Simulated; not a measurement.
The gradient vanishes at this geometry of Sn(Me)4.

```xyz
17

C     -0.2774    -1.4838    -1.5592
Sn    -0.0022    -0.0003     0.0020
C     -0.0564     1.9848    -0.8759
C     -1.5890    -0.1899     1.4779
C      1.9227    -0.3109     0.9570
H     -1.2468    -1.3378    -2.0538
H     -0.2493    -2.4942    -1.1303
H      0.5183    -1.3977    -2.3109
H     -1.0249     2.1565    -1.3640
H      0.7395     2.0919    -1.6246
H      0.0863     2.7467    -0.0983
H     -1.1651    -0.4277     2.4623
H     -2.1507     0.7502     1.5542
H     -2.2815    -0.9915     1.1898
H      1.9661    -1.3132     1.4035
H      2.7324    -0.2175     0.2214
H      2.0777     0.4343     1.7484
```
Charge 0, spin multiplicity 1.

Q: Is this stationary point a minimum or a saddle point for PBE/def2-TZVP with def2 ECPs, restricted? Give the evidence from the Hessian.

A: First-order saddle, 77i cm⁻¹. Modes (cm⁻¹): 77i, 82, 85, 86, 128, 128, 135, 137, 137, 478, 503, 503, 503, 649, 656, 656, 748, 748, 756, 757, 757, 1170, 1170, 1170, 1183, 1405, 1407, 1407, 1412, 1412, 1415, 1415, 1418, 2982, 2982, 2982, 2984, 3072, 3072, 3072, 3072, 3072, 3073, 3074, 3075. The lowest imaginary mode moves mainly H14, H13, H12. Stepping along it and relaxing lowers the energy by 0.37 kcal/mol: the bonds are kept (that point against this one: another conformation, C–Sn–C–H torsions 60° against 1/60°), and the point group is then Td (minimum).
